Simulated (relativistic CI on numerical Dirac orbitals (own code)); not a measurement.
Radial Dirac CI calculation of Kr2+.

Command:

```sh
python run_levels.py task.json out
```

Input:

```
atom Kr  Z=36  charge=2  electrons=34
nucleus A=84  rms_radius_fm=4.1884
hamiltonian dirac-coulomb  breit=off  qed=on  c_scale=1
orbitals kli  potential=per-configuration
slater_scale 1
correlation none
mixing on
grid step=0.0125 r_max=49.7
scf mixing=0.4 start=green max_iterations=150 tolerance=2e-08 node_fill=0.05
configurations
  [Ar] 3d10 4s2 4p4
  [Ar] 3d10 4s 4p5
end
```

Output:

```
SCF 1: [Ar] 3d10 4s2 4p4
 iter      energy (Ha)   residual   last orbital (Ha)
    1     -2774.449415   2.14e+00     -2.22621
    2     -2786.140645   6.82e-01     -1.55361
    3     -2787.431192   9.79e-02     -1.31011
    4     -2787.464234   6.14e-02     -1.34133
    5     -2787.471301   9.38e-03     -1.32351
    6     -2787.471886   3.46e-04     -1.32976
    7     -2787.471926   7.28e-04     -1.32950
    8     -2787.471895   1.06e-04     -1.32921
    9     -2787.471899   1.76e-05     -1.32923
   10     -2787.471900   3.96e-07     -1.32924
   11     -2787.471900   1.10e-08     -1.32924
SCF 2: [Ar] 3d10 4s 4p5
 iter      energy (Ha)   residual   last orbital (Ha)
    1     -2773.821376   2.14e+00     -2.22621
    2     -2785.517647   6.73e-01     -1.54318
    3     -2786.788685   9.81e-02     -1.29990
    4     -2786.819613   6.07e-02     -1.33339
    5     -2786.826581   6.78e-03     -1.31573
    6     -2786.826963   2.46e-04     -1.32061
    7     -2786.827005   5.96e-04     -1.32050
    8     -2786.826982   7.39e-05     -1.32023
    9     -2786.826985   1.25e-05     -1.32025
   10     -2786.826985   4.18e-07     -1.32025
   11     -2786.826985   1.40e-09     -1.32025
orbital energies (Ha): 3s -10.9294  3p1/2 -8.5890  3p3/2 -8.2991  3d3/2 -4.2207  3d5/2 -4.1729  4s -1.8874  4p1/2 -1.3576  4p3/2 -1.3292
configuration averages (Ha): Dirac-Coulomb, Breit, QED
  4s2 4p4                      -2787.471900    0.000000    0.956117
  4s 4p5                       -2786.826985    0.000000    0.955178
levels: no., configuration, term, J, E (cm-1), weight
   1 4s2 4p4                3P   2                0.0  0.97
   2 4s2 4p4                3P   1             4573.1  1.00
   3 4s2 4p4                3P   0             5567.4  0.97
   4 4s2 4p4                1D   2            17324.1  0.97
   5 4s2 4p4                1S   0            39328.0  0.97
   6 4s 4p5                 3P*  2           135521.9  1.00
   7 4s 4p5                 3P*  1           139287.6  1.00
   8 4s 4p5                 3P*  0           141429.9  1.00
   9 4s 4p5                 1P*  1           191770.1  1.00
lowest total energy -2786.559899 Ha
end: converged
```

Against the reference input this run has: Breit term off. The reference run ends at -2785.135078 Ha with Breit and QED terms.

With so few configurations and no correlation, terms lie too far apart (by 10 to 50 % or more near neutrality), their order can be wrong, and levels of other configurations are missing.
